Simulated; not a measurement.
Values are calculated unless marked as measured or tabulated.
Neutral scandium, 21 electrons, occupied as [Ar] 3d1 4s1.5 4p0.5 (fractional occupations, a model configuration). Code: a radial shooting solver on a logarithmic mesh with Libxc functionals. Model: Dirac Kohn-Sham, PBEsol, spin-unpolarised, spherical densities, finite nucleus; open shells are shared between the two j in proportion to 2j + 1; Fermi nuclear charge, rms radius 3.5459 fm.

Radial electron density D(r) = 4 pi r^2 rho(r):

```
   r/bohr * D(r) (the largest magnitude, 26.2, reaches the edge; | marks zero)
  0.01119 |            *
  0.01293 |               *
  0.01481 |                   *
   0.0171 |                       *
  0.01975 |                            *
  0.02263 |                                *
  0.02614 |                                     *
  0.02995 |                                          *
  0.03458 |                                              *
  0.03962 |                                                 *
  0.04576 |                                                   *
  0.05285 |                                                   *
  0.06054 |                                                  *
  0.06992 |                                               *
  0.08011 |                                           *
  0.09251 |                                        *
    0.106 |                                      *
   0.1224 |                                      *
   0.1414 |                                        *
    0.162 |                                            *
    0.187 |                                                 *
   0.2143 |                                                     *
   0.2475 |                                                      *
   0.2835 |                                                   *
   0.3275 |                                            *
   0.3782 |                                  *
   0.4333 |                         *
   0.5004 |                 *
   0.5733 |              *
   0.6621 |              *
   0.7585 |                *
    0.876 |                  *
    1.012 |                 *
    1.159 |               *
    1.339 |           *
    1.534 |        *
    1.771 |    *
    2.029 |  *
    2.343 | *
    2.706 | *
    3.101 | *
    3.581 |*
    4.103 |*
    4.738 |*
    5.428 |*
    6.269 *
     7.24 *
    8.295 *
    9.579 *
    10.97 *
    12.67 *
    14.52 *
```

D(r) has 3 maxima, at r = 0.0504, 0.240, 0.934 bohr, and minima at 0.116, 0.611 bohr, inside which lie 2.15, 10.39 electrons.

Time and hardware: the calculation behind this took 0.14 s of wall time on one thread (processor not recorded).
